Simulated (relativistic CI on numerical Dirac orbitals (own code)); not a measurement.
**One change at a time: Rn LXXIII**

Base calculation: Dirac-Coulomb-Breit CI, separate exchange-only KLI orbitals for each configuration, a model potential for QED, unscaled Slater integrals.

Configurations in the expansion (outside the closed core [Ne]): 3s²3p², 3s²3p3d, 3s3p³, 3s²3d², 3p⁴, 3s3p²3d, 3p²3d², 3s3p3d², 3p³3d, 3s²3d4s, 3s²3d4p, 3s²3p4s, 3s3p3d4s, 3p³4s, 3s3p3d4p, 3s²3p4p. Levels of other configurations are missing.

Variants: (1) configuration mixing switched off. Shifts of the energy above 3s²3p² ³P0, in eV, for the lowest level and the first level of each name with at least 55 % of one term (blank where a level changes its place among those of its configuration and J or its character, or is not in the variant):

| Level | Base | Δ(1) |
| --- | --- | --- |
| 3s²3p² ³P0 | 0.00 | 0.00 |
| 3s²3p² ³P1 | 732.05 | +0.35 |
| 3s²3p² ¹D2 | 743.06 | +0.81 |
| 3s²3p3d ³F°2 | 998.24 | -1.55 |
| 3s²3p² ³P2 | 1484.31 | +3.47 |
| 3s²3p² ¹S0 | 1509.04 | +5.15 |
| 3s3p³ ³D°3 | 1692.16 | +5.22 |
| 3s3p³ ³P°0 | 1704.05 | +14.77 |
| 3s²3p3d ³P°0 | 1786.90 | -13.00 |
| 3s²3p3d ³F°4 | 1909.52 | +0.60 |
| 3s3p²3d ⁵D0 | 1924.83 | -1.00 |
| 3s²3p3d ³D°3 | 1947.87 | -1.72 |
| 3s²3p3d ¹P°1 | 1961.21 | -1.20 |
| 3s3p²3d ³G5 | 2115.83 | -3.37 |

At this charge energies of transitions that change n are usually good to better than 1 %, and those within a shell (Δn = 0) to a few per cent.

Ionisation energy from the two ground configurations alone: base 9606.96 eV. The NIST ASD value (theoretical) is 9610 eV.

LS names give the leading component of a level, which can be under half, so a name can repeat, a term be missing and a line seem to break the LS rules.

Cost: two timed runs behind this took 1.1 s of wall time each, on one thread (processor not recorded).
